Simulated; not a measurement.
Reactions of CH₄ClFGe (`[CH3][GeH]([F])[Cl]`).

Program: an electronic-structure code. Geometries: PBE0-D4/def2-TZVP. ΔE: electronic, gas phase. CBS: MP2 limit from def2 TZ/QZ plus the TZ coupled-cluster correction, frozen cores. This one scheme is used for every species. For Ge outer-core shells are correlated without core-valence functions, which leaves a few kJ/mol of doubt a bond. Scalar relativity is left out up to krypton. Each species was taken in one conformer, which may not be the lowest.

```
                                                                      reaction  CCSD/CBS(def2) (eV)  HF/CBS(def2) (eV)
          `[CH3][GeH]([F])[Cl]` + `[SiH3]SCS` → `CSCS[SiH3]` + `[F][GeH2][Cl]`                 0.51               0.51
`[CH3][GeH]([F])[Cl]` + `C=[C]([AlH2])S` → `C=[C]([AlH2])SC` + `[F][GeH2][Cl]`                 0.63               0.60
                     `[CH3][GeH]([F])[Cl]` + NH₃ → `[NH2][GeH]([F])[Cl]` + CH₄                -0.24              -0.33
               `[CH3][GeH]([F])[Cl]` + `N=C=O` → `O=C=[N][GeH]([F])[Cl]` + CH₄                -0.51              -0.69
                    `[CH3][GeH]([F])[Cl]` + NH₃ → `[CH3][GeH]([NH2])[F]` + HCl                 0.61               0.70
```

Question: Give the CCSD(T)/CBS values in the same order. (Estimate.)

Answer: The calculation gave: 0.49, 0.61, -0.23, -0.51, 0.61 eV.

Largest T1 diagnostic: 0.018, for `N=C=O`.

Wall-clock times of runs on species here (2 to 13 atoms): PBE0-D4/def2-TZVP relaxation (13 runs), 0.65 s to 1.7 min each; PBE0-D4/def2-TZVP vibrational analysis (13 runs), 1.5 s to 4.4 min each. They ran on 2 to 4 threads of various AMD EPYC and Arm Neoverse processors (where recorded). Some hosts were shared with other jobs. The program was a development build.
